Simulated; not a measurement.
`FB(F)O[SiH3]` + `C=N` → `C=NB(F)F` + `O[SiH3]` at 600 K and 1 bar (ligand exchange at a B–O bond).

Isolated molecules relaxed with PBE0-D4/def2-TZVP; ΔE leaves out vibrations. CCSD(T)/CBS is the MP2 limit (def2-TZVPP, def2-QZVPP) plus CCSD(T) − MP2 in def2-TZVPP, frozen cores. This one scheme is used for every species. Each species was taken in one conformer, which may not be the lowest.

```csv
species,CCSD(T)/CBS energy (Eh),H − E (kJ/mol),S (J/(mol·K))
`FB(F)O[SiH3]`,-590.65048,158.3,419.1
`C=N`,-94.52360,129.6,259.4
`C=NB(F)F`,-318.45710,150.8,367.8
`O[SiH3]`,-366.69042,135.7,307.9
```

H − E and S are ideal-gas, rigid-rotor, harmonic terms from PBE0-D4/def2-TZVP, for one conformer and one mirror image of each species. 1 Eh = 2625.50 kJ/mol, R = 8.31446 J/(mol·K).

Task: By hand: ΔE, ΔH, ΔS and ΔG.

Result: ΔE = (-318.45710) + (-366.69042) − (-590.65048) − (-94.52360) = 0.02656 Eh = 69.7 kJ/mol. Δ(H − E) = 150.8 + 135.7 − 158.3 − 129.6 = -1.4, so ΔH = 68.3 kJ/mol. ΔS = 367.8 + 307.9 − 419.1 − 259.4 = -2.8 J/(mol·K). ΔG = 68.3 − 600 × (-2.8)/1000 = 70.0 kJ/mol.

Task: By hand: the equilibrium constant, and the temperature at which ΔG would vanish if ΔH and ΔS stayed fixed.

Result: log₁₀ K = −ΔG/(RT ln 10) = -6.1. ΔH and −TΔS have one sign here, so there is no such temperature.

The number of gas molecules stays the same, so ΔS is small and ΔH decides. A doubt of 5 kJ/mol in ΔE shifts log₁₀ K by 0.4 here. Other conformers and mirror images would add mixing entropy, several J/(mol·K) or more a flexible species. Modes under 60 cm⁻¹, often nearly free rotors, make the harmonic entropy too high. These are equilibria of isolated gas molecules and say nothing of rates. Largest T1 diagnostic: 0.013 (customary marks: 0.02 for closed shells, 0.045 for open ones).

ΔS is within the doubt of such terms, so its sign, and with it that verdict, could turn.

Wall times of runs on species here (5 to 8 atoms): PBE0-D4/def2-TZVPP single point (4 runs), 0.8 to 2.1 s each; MP2/def2-QZVPP single point (3 runs), 4.3 to 14 s each; PBE0-D4/def2-TZVP relaxation (4 runs), 6 to 98 s each; CCSD(T)/def2-QZVPP single point, 21 s; CCSD(T)/def2-TZVPP single point (4 runs), 2.5 to 71 s each; PBE0-D4/def2-TZVP vibrational analysis (4 runs), 11 to 74 s each. They ran on 2 threads of Arm Neoverse V2 (where recorded). Some hosts were shared, so the times are rough. The program was a development build.
